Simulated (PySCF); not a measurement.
CH₄NO (SMILES [NH3+]C=O), charge +1, singlet, geometry from GFN2-xTB. Base run: PySCF with B3LYP/6-31G**.

The PySCF input:
```python
from pyscf import gto, scf, dft

mol = gto.Mole()
mol.atom = '''
    N    -1.07973113    0.24380716    0.15769898
    C     0.40675026    0.24389944   -0.26491881
    O     1.09476993   -0.62780535    0.07307325
    H    -1.30225326    1.08418749    0.71279708
    H    -1.69531096    0.23783329   -0.66989687
    H    -1.26948531   -0.59863573    0.72730400
    H     0.62650641    1.12901100   -0.86917020
'''
mol.basis = '6-31g**'
mol.charge = 1
mol.verbose = 4
mol.build()

mf = dft.RKS(mol)
mf.xc = 'b3lyp'
mf.kernel()
```

Variants of this job, named by their change:

```json
[
 {"change": "base", "ΔE vs base (eV)": "0.00", "<S^2>": "0.000", "SCF cycles": "10"},
 {"change": "charge = 1; multiplicity = 3", "ΔE vs base (eV)": "4.63", "<S^2>": "2.005", "SCF cycles": "11"},
 {"change": "charge = 1; multiplicity = 3; reference = restricted open-shell", "ΔE vs base (eV)": "4.70", "<S^2>": "2.000", "SCF cycles": "11"},
 {"change": "charge = 0; multiplicity = 2", "ΔE vs base (eV)": "-4.23", "<S^2>": "0.753", "SCF cycles": "12"},
 {"change": "charge = 3; multiplicity = 1", "ΔE vs base (eV)": "47.28", "<S^2>": "0.000", "SCF cycles": "11"},
 {"change": "charge = 2; multiplicity = 4", "ΔE vs base (eV)": "25.14", "<S^2>": "3.756", "SCF cycles": "11"},
 {"change": "charge = 2; multiplicity = 4; reference = restricted open-shell", "ΔE vs base (eV)": "25.24", "<S^2>": "3.750", "SCF cycles": "12"},
 {"change": "reference = unrestricted", "ΔE vs base (eV)": "0.00", "<S^2>": "0.000", "SCF cycles": "11"},
 {"change": "charge = 2; multiplicity = 2", "ΔE vs base (eV)": "18.00", "<S^2>": "0.759", "SCF cycles": "12"},
 {"change": "charge = 1; multiplicity = 5", "ΔE vs base (eV)": "15.95", "<S^2>": "6.006", "SCF cycles": "13"}
]
```

Open shells are given as the SCF converged; they aren't shown to be the lowest states, and a large step between rows can be another state.

All states are at the same geometry, so the differences are vertical. Another spin state of an ion may lie lower. Anions depend strongly on diffuse functions, and one that lies above the neutral species isn't bound at this level. A row whose <S^2> is well above S(S+1) is a mixture of spin states.
